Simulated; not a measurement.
Consider the ligand exchange at the Si–C bond: `CC(F)[SiH3]` + `[OH][Ga]([F])[F]` → `[F][Ga]([F])[O][SiH3]` + `CCF`.

Program: an electronic-structure code. Geometries: PBE0-D4/def2-TZVP. ΔE: electronic, gas phase. CBS: MP2 limit from def2 TZ/QZ plus the TZ coupled-cluster correction, frozen cores. Functionals use def2-TZVPP. For Ga outer-core shells are correlated without core-valence functions, which leaves a few kJ/mol of doubt a bond. Scalar relativity is left out up to krypton. One conformer a species, not always the lowest.

```tsv
level	ΔE (kJ/mol)
BLYP-D4	-112.3
r2SCAN-D4	-116.8
r2SCANh-D4	-119.2
r2SCANh	-119.6
```

Q: What does CCSD(T)/CBS give? (Estimate.)

A: the program gave: -121.3 kJ/mol. The listed levels differ from it by 9.0, 4.5, 2.1, 1.7 kJ/mol.

Largest T1 diagnostic among the species: 0.015.

From r2SCAN to r2SCAN0 (25 % exact exchange), in def2-TZVPP and without D4, ΔE moves by −5.8 kJ/mol. In def2-TZVPP, CCSD(T) changes the Hartree–Fock value by +28.4 kJ/mol (the triples alone add +4.1 kJ/mol) and MP2 changes it by +25.7 kJ/mol. Leaving LDA and LC-ωPBE aside and taking each functional with its dispersion term where it has one, the values, not all of them listed here, spread over 35.0 kJ/mol, from BHLYP-D4 to revPBE-D4. LDA lies +3.8 kJ/mol from PBE without D4.

CCSD(T)/CBS has its own doubt, a few kJ/mol and more with outer-core shells, so smaller differences from it don't rank the levels.

Wall-clock times of runs on species here (5 to 11 atoms): BLYP-D4/def2-TZVPP single point (4 runs), 0.9 to 3 s each; PBE0-D4/def2-TZVPP single point (4 runs), 1.1 to 4.3 s each; r2SCANh-D4/def2-TZVPP single point (4 runs), 2.4 to 7.5 s each; CCSD(T)/def2-TZVPP single point (4 runs), 9.5 s to 7.9 min each. They ran on 2 to 4 threads of Arm Neoverse V1 or Arm Neoverse V2 (where recorded). Some hosts were shared, and the program was a development build.
